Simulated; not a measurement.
Final energies of WH4 in kcal/mol relative to the state "triplet", each level at its own relaxed geometry (unnamed code in def2-TZVP with def2 ECPs; no orbitals frozen; open shells unrestricted; singlets unrestricted at PBE, unrestricted at r2SCAN, unrestricted at B3LYP (VWN5), unrestricted at PBE0, unrestricted at CCSD(T)). An optimiser finds the nearest stationary point, so a lower structure may exist.

A dagger marks a broken-symmetry M_S = 0 solution, which mixes the singlet with higher spin states; where it is the zero, the whole column rests on it.

The multiplicity alone is fixed; the levels may sit in different spatial states of the open shells.

CCSD(T) started from a stationary point reached with PBE0/def2-TZVP with def2 ECPs, and so inherits that basin.

The structure taken as zero, at CCSD(T)/def2-TZVP with def2 ECPs:

```xyz
5

W      0.0000     0.0000     0.0000
H     -0.0028    -0.0028     1.7120
H      1.6149    -0.0106    -0.5680
H     -0.7961     1.4045    -0.5697
H     -0.8161    -1.3911    -0.5743
```
Charge 0, spin multiplicity 3.

```
state                       ends at CCSD(T) as   PBE  r2SCAN  B3LYP (VWN5)   PBE0  CCSD(T)
-------  -------------------------------------  ----  ------  ------------  -----  -------
singlet  bonds of the start, tetrahedral (D2d)  9.6†   12.2†          9.4†  10.7†     7.9†
triplet   bonds of the start, tetrahedral (Td)   0.0     0.0           0.0    0.0      0.0
```

Frozen orbitals beyond the core potentials: 0. Spin–orbit coupling is left out, which matters for heavy atoms.
singlet at CCSD(T): With <S²> = 1.00 for the reference, this M_S = 0 solution mixes singlet and triplet and is not a pure singlet.
